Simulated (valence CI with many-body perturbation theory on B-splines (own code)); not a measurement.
**Forbidden lines of Cn XLI**

Method: configuration interaction combined with many-body perturbation theory (CI+MBPT): four valence electrons over a frozen Dirac-Fock core [Xe] 4f14, a basis of 9 s, 9 p, 10 d, 8 f, 5 g, 3 h, 1 i functions for each j, with the one-electron correlation potential Σ1, the two-electron term Σ2, the three-electron term Σ3, Breit, model QED; selected CI, second order for the rest (own B-spline code, finite nucleus).

No measured spectrum was set against this ion. As an estimate, large intervals hold to a few tenths of a per cent, small ones and those within an open d or f shell to about a per cent. The list stops below the first excitations out of the core. Only levels of the ground parity were solved; by the run's estimate the other parity begins above the list, which can be wrong where configurations are misplaced. The start configuration was taken from a lighter ion of the sequence.

Lines 51 to 100 of 103 in falling wavelength, among levels below 1062600 cm⁻¹, chosen from the decays that carry over 1 % of a level's rate. Wavelengths and rates use the calculated energies. Electric multipoles are in the length gauge, E1 and E2 with the static RPA response of the core. S is in atomic units (e²a₀⁴ for E2 and M2, e²a₀⁶ for E3), for M1 in squared Bohr magnetons. Weak lines are less certain than strong ones. Lines between different terms over intervals too small for the method are left out, as are lines whose strength nearly cancels. The highest levels of a list are the least certain.

Levels are named by their leading jj configuration (3d3/2^4 stands for four electrons in 3d with j = 3/2), which in mixed levels can hold well under half, so a name can repeat and another be missing. Letters in brackets count levels of one name in rising energy.

```tsv
λ vac (nm)	Upper	Lower	Type	A (s⁻¹)	S (a.u.)
30.89	(5d3/2^2 5d5/2^2) J=2 [b]	(5d3/2^3 5d5/2) J=3	M1	4.02e+03	2.20e-02
30.54	(5d3/2 5d5/2^3) J=3 [b]	(5d3/2^2 5d5/2^2) J=2 [b]	M1	1.35e+05	9.96e-01
30.41	(5d3/2^2 5d5/2^2) J=4 [b]	(5d3/2^3 5d5/2) J=2	E2	1.43e+03	2.98e-02
30.37	(5d3/2 5d5/2^3) J=2 [a]	(5d3/2^2 5d5/2^2) J=3 [b]	M1	3.06e+05	1.59e+00
30.35	(5d3/2 5d5/2^3) J=5	(5d3/2^2 5d5/2^2) J=5	M1	1.80e+05	2.05e+00
30.32	(5d3/2 5d5/2^3) J=1 [b]	(5d3/2^2 5d5/2^2) J=2 [c]	M1	2.79e+05	8.65e-01
30.31	(5d3/2 5d5/2^3) J=3 [b]	(5d3/2^2 5d5/2^2) J=4 [b]	M1	1.05e+05	7.57e-01
30.18	(5d3/2^2 5d5/2^2) J=3 [b]	(5d3/2^3 5d5/2) J=4	M1	2.83e+05	2.02e+00
30.18	(5d3/2^2 5d5/2^2) J=2 [b]	(5d3/2^3 5d5/2) J=2	M1	1.62e+05	8.27e-01
30.18	(5d3/2^2 5d5/2^2) J=2 [b]	(5d3/2^3 5d5/2) J=2	E2	2.12e+03	2.37e-02
30.12	(5d3/2 5d5/2^3) J=3 [c]	(5d3/2^2 5d5/2^2) J=2 [c]	M1	2.08e+05	1.48e+00
30.08	(5d3/2 5d5/2^3) J=6	(5d3/2^2 5d5/2^2) J=5	M1	3.03e+05	3.97e+00
29.85	(5d3/2 5d5/2^3) J=3 [b]	(5d3/2^2 5d5/2^2) J=3 [b]	M1	3.02e+05	2.09e+00
29.76	(5d3/2 5d5/2^3) J=3 [a]	(5d3/2^2 5d5/2^2) J=2 [a]	M1	7.68e+05	5.25e+00
29.75	(5d3/2 5d5/2^3) J=2 [a]	(5d3/2^2 5d5/2^2) J=1	M1	1.07e+05	5.24e-01
29.72	(5d3/2^2 5d5/2^2) J=4 [b]	(5d3/2^3 5d5/2) J=4	M1	2.20e+03	1.92e-02
29.37	(5d3/2^3 5d5/2) J=2	(5d3/2^4) J=0	E2	2.66e+03	2.60e-02
29.33	(5d3/2 5d5/2^3) J=2 [b]	(5d3/2^2 5d5/2^2) J=2 [c]	M1	3.24e+05	1.52e+00
29.05	(5d3/2 5d5/2^3) J=5	(5d3/2^2 5d5/2^2) J=4 [a]	M1	1.15e+05	1.15e+00
28.80	(5d3/2 5d5/2^3) J=1 [a]	(5d3/2^2 5d5/2^2) J=0 [a]	M1	5.82e+05	1.55e+00
28.67	(5d3/2 5d5/2^3) J=1 [a]	(5d3/2^2 5d5/2^2) J=2 [a]	M1	6.57e+05	1.72e+00
28.08	(5d3/2^2 5d5/2^2) J=2 [c]	(5d3/2^3 5d5/2) J=3	M1	4.61e+05	1.89e+00
27.84	(5d3/2 5d5/2^3) J=0	(5d3/2^2 5d5/2^2) J=1	M1	6.05e+05	4.84e-01
27.81	(5d3/2 5d5/2^3) J=2 [a]	(5d3/2^2 5d5/2^2) J=3 [a]	M1	2.59e+05	1.03e+00
27.61	(5d3/2 5d5/2^3) J=1 [b]	(5d3/2^2 5d5/2^2) J=2 [b]	M1	1.95e+04	4.58e-02
27.50	(5d3/2^2 5d5/2^2) J=2 [c]	(5d3/2^3 5d5/2) J=2	M1	1.59e+05	6.14e-01
27.37	(5d3/2 5d5/2^3) J=3 [b]	(5d3/2^2 5d5/2^2) J=3 [a]	M1	7.80e+04	4.15e-01
27.26	(5d3/2 5d5/2^3) J=3 [c]	(5d3/2^2 5d5/2^2) J=4 [b]	M1	3.40e+04	1.79e-01
27.17	(5d3/2 5d5/2^3) J=3 [b]	(5d3/2^2 5d5/2^2) J=4 [a]	M1	8.60e+04	4.48e-01
27.13	(5d3/2^2 5d5/2^2) J=4 [c]	(5d3/2^3 5d5/2) J=3	M1	1.67e+05	1.11e+00
27.06	(5d3/2 5d5/2^3) J=4 [b]	(5d3/2^2 5d5/2^2) J=4 [b]	M1	7.20e+03	4.76e-02
26.80	(5d3/2^2 5d5/2^2) J=2 [b]	(5d3/2^3 5d5/2) J=1	M1	1.78e+04	6.37e-02
26.79	(5d3/2 5d5/2^3) J=2 [b]	(5d3/2^2 5d5/2^2) J=2 [b]	M1	1.91e+04	6.79e-02
26.69	(5d3/2 5d5/2^3) J=4 [b]	(5d3/2^2 5d5/2^2) J=3 [b]	M1	1.91e+05	1.21e+00
26.55	(5d3/2 5d5/2^3) J=1 [b]	(5d3/2^2 5d5/2^2) J=1	M1	1.48e+05	3.07e-01
26.33	(5d3/2 5d5/2^3) J=3 [b]	(5d3/2^2 5d5/2^2) J=2 [a]	M1	1.76e+04	8.31e-02
26.25	(5d3/2 5d5/2^3) J=2 [b]	(5d3/2^2 5d5/2^2) J=3 [b]	M1	5.41e+04	1.82e-01
25.79	(5d3/2 5d5/2^3) J=2 [b]	(5d3/2^2 5d5/2^2) J=1	M1	1.24e+05	3.95e-01
25.45	(5d3/2 5d5/2^3) J=4 [b]	(5d3/2^2 5d5/2^2) J=5	M1	2.21e+05	1.21e+00
24.88	(5d3/2^2 5d5/2^2) J=2 [d]	(5d3/2^3 5d5/2) J=3	M1	8.66e+03	2.47e-02
24.88	(5d3/2^2 5d5/2^2) J=2 [d]	(5d3/2^3 5d5/2) J=3	E2	4.26e+03	1.82e-02
24.86	(5d3/2 5d5/2^3) J=3 [c]	(5d3/2^2 5d5/2^2) J=3 [a]	M1	4.07e+04	1.62e-01
24.70	(5d3/2 5d5/2^3) J=4 [b]	(5d3/2^2 5d5/2^2) J=3 [a]	M1	1.18e+04	5.92e-02
24.53	(5d3/2 5d5/2^3) J=4 [b]	(5d3/2^2 5d5/2^2) J=4 [a]	M1	5.41e+04	2.66e-01
24.42	(5d3/2^2 5d5/2^2) J=2 [d]	(5d3/2^3 5d5/2) J=2	M1	1.71e+04	4.61e-02
24.42	(5d3/2^2 5d5/2^2) J=2 [d]	(5d3/2^3 5d5/2) J=2	E2	1.42e+03	5.50e-03
24.32	(5d3/2 5d5/2^3) J=2 [b]	(5d3/2^2 5d5/2^2) J=3 [a]	M1	9.18e+04	2.45e-01
24.22	(5d3/2 5d5/2^3) J=1 [b]	(5d3/2^2 5d5/2^2) J=0 [a]	M1	4.93e+04	7.78e-02
24.12	(5d3/2 5d5/2^3) J=1 [b]	(5d3/2^2 5d5/2^2) J=2 [a]	M1	1.59e+05	2.48e-01
22.16	(5d3/2^2 5d5/2^2) J=2 [d]	(5d3/2^3 5d5/2) J=1	M1	1.23e+03	2.49e-03
```

The run behind this took 2.5 min on one thread of Arm Neoverse V1. The host was shared with other jobs.
